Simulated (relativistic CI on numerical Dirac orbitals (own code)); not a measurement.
# Calculated levels, U89+

Method of calculation: Dirac-Coulomb-Breit CI, separate exchange-only KLI orbitals for each configuration, model QED (radiative potential, 1s self-energy scaled to tabulated hydrogen-like ionisation energies), unscaled Slater integrals (own radial code, finite nucleus).

Configuration list (outside the closed core 1s2): 2s, 2p, 3s, 3p, 3d, 4s, 4p, 4d, 4f, 5s, 5p, 5d, 5f, 5g. Levels of other configurations are missing.

The lowest level is 2s 2S_1/2, with 100 % of that term; Hund's rules for 2s give 2S with J = 1/2, in agreement.

```
No.  Configuration  Term    J   E (eV)    %  Next component (%)  Landé g
  1             2s    2S  1/2      0.0  100                        1.917
  2             2p   2P°  1/2    284.2  100                        0.580
  3             2p   2P°  3/2   4466.3  100                        1.275
  4             3s    2S  1/2  18786.6  100                        1.965
  5             3p   2P°  1/2  18860.1  100                        0.629
  6             3p   2P°  3/2  20110.5  100                        1.307
  7             3d    2D  3/2  20121.4  100                        0.773
  8             3d    2D  5/2  20439.2  100                        1.176
  9             4s    2S  1/2  25144.9  100                        1.982
 10             4p   2P°  1/2  25173.9  100                        0.646
 11             4p   2P°  3/2  25695.4  100                        1.319
 12             4d    2D  3/2  25700.2  100                        0.785
 13             4f   2F°  5/2  25835.3  100                        0.843
 14             4d    2D  5/2  25835.4  100                        1.186
 15             4f   2F°  7/2  25899.6  100                        1.129
 16             5s    2S  1/2  28004.8  100                        1.989
 17             5p   2P°  1/2  28019.0  100                        0.653
 18             5p   2P°  3/2  28282.8  100                        1.325
 19             5d    2D  3/2  28285.3  100                        0.790
 20             5f   2F°  5/2  28354.6  100                        0.848
 21             5d    2D  5/2  28354.6  100                        1.191
 22             5g    2G  7/2  28387.6  100                        0.880
 23             5f   2F°  7/2  28387.7  100                        1.134
 24             5g    2G  9/2  28407.0  100                        1.103
```

Energies count from the lowest computed level; ° marks odd parity.

The mean weight of the leading LS term, summed over parents, in these 24 levels is 100 %, and that of the leading jj configuration (from the same eigenvectors) 100 %.

At this charge energies of transitions that change n are usually good to better than 1 %, and those within a shell (Δn = 0) to a few per cent.

The run behind this took 0.99 s (wall time) on one thread (processor not recorded).
